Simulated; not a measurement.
All-electron atom: Ca I in [Ar] 4s2 (the NIST ground configuration).

All-electron calculation, scalar-relativistic Kohn-Sham, r2SCAN, spin-polarised, spherical densities, finite nucleus; meta-GGA in the generalised Kohn-Sham scheme; Fermi nuclear charge, rms radius 3.4776 fm. Program: a radial shooting solver on a logarithmic mesh with Libxc functionals.

Energy parts (eV):
part                      energy
total                 -18517.643
kinetic                18644.129
electron-nucleus      -43968.384
Hartree                 7790.693
exchange-correlation    -984.081

Orbitals (lengths in bohr, moments of r in powers of bohr; <r^-3> diverges for s and p1/2; r(max) is where P^2 peaks):
orbital,occ.,eigenvalue (eV),r(max),<r>,<r^-3>
1s,2,-3967.468,0.05029,0.07685,-
2s,2,-421.1196,0.2994,0.3631,-
2p,6,-339.1371,0.2468,0.3273,187.3
3s,2,-48.9346,0.9932,1.157,-
3p,6,-28.9530,1.049,1.270,19.31
3d,0,-1.6713,1.274,2.409,0.8275
4s,2,-3.8318,3.442,4.079,-
4p,0,-1.3108,4.329,5.115,0.9290

The highest occupied level is 4s at -3.832 eV. Summed over all electrons, <r^2> = 53.63 bohr^2, which gives a Langevin (diamagnetic) susceptibility term of -42.5 x 10^-6 cm^3/mol.

Time and hardware: the run behind this needed 0.27 s of wall time on one thread of Intel Xeon Platinum 8259CL. The host was shared with other jobs, which can slow a run.
